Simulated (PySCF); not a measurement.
Ionisation energy of Rn⁺ by level of theory

Rn⁺ [Xe] 4f14 5d10 6s2 6p5 (2P) → Rn²⁺ [Xe] 4f14 5d10 6s2 6p4 (3P), as a difference of total energies. All numbers are calculated (PySCF 2.14, scalar relativity through the core potential, in def2-TZVPPD with the def2 core potential (60 electrons) (7s6p4d2f, 59 functions)). Correlated levels: valence and next inner shell: nothing frozen outside the core potential. The calculations carry no spin-orbit coupling.

```tsv
method	ionisation energy (eV)
UHF	18.839
MP2 (valence and next inner shell)	19.691
SCS-MP2 (valence and next inner shell)	19.633
CCSD (valence and next inner shell)	19.625
CCSD(T) (valence and next inner shell)	19.666
```

Problem. How much does correlation contribute at CCSD(T) (valence and next inner shell)?

Solution. 19.666 − (18.839) = 0.827 eV, measured against UHF.

Spin-orbit coupling is strong in these open shells (close to jj coupling). The scalar numbers leave it out and a first-order estimate fails, so it can dominate the gap to the real levels.

Errors of the correlated levels include the incompleteness of this basis.

For comparison: 18.99 ± 0.06 eV (theoretical estimate listed by NIST; NIST Atomic Spectra Database, ionization energies).
